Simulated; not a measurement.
Values are calculated unless marked as measured or tabulated.
Charge is removed step by step from the 6d (averaged over the sub-levels emptied) level of Ds, starting from [Rn] 5f14 6d9 7s1. Code: a radial shooting solver on a logarithmic mesh with Libxc functionals. Model: Dirac Kohn-Sham, PBE, spin-unpolarised, spherical densities, finite nucleus; open shells are shared between the two j in proportion to 2j + 1; Fermi nuclear charge, rms radius 6.05 fm (estimated from 0.836 A^(1/3) + 0.57 fm).

removed (e)	E - E(0) (eV)	eigenvalue (eV)	E minus straight line (eV)
0	0.000	-5.857	0.000
0.125	0.800	-6.942	-0.502
0.25	1.737	-8.053	-0.867
0.375	2.814	-9.190	-1.091
0.5	4.035	-10.351	-1.171
0.625	5.403	-11.535	-1.105
0.75	6.920	-12.742	-0.890
0.875	8.589	-13.968	-0.522
1	10.413	-15.215	0.000

Removing the whole electron costs 10.413 eV by Delta-SCF, against 5.857 eV from minus the eigenvalue at the starting occupation. Slater's transition state (half an electron removed) gives 10.351 eV. Integrating minus the eigenvalue over the occupation (Janak's theorem) gives 10.413 eV. The mean slope of the eigenvalue, de/dn, is 9.36 eV per electron.

Time and hardware: 9 timed runs behind this took 0.22 to 0.23 s of wall time each (median 0.22 s), on one thread (processor not recorded).
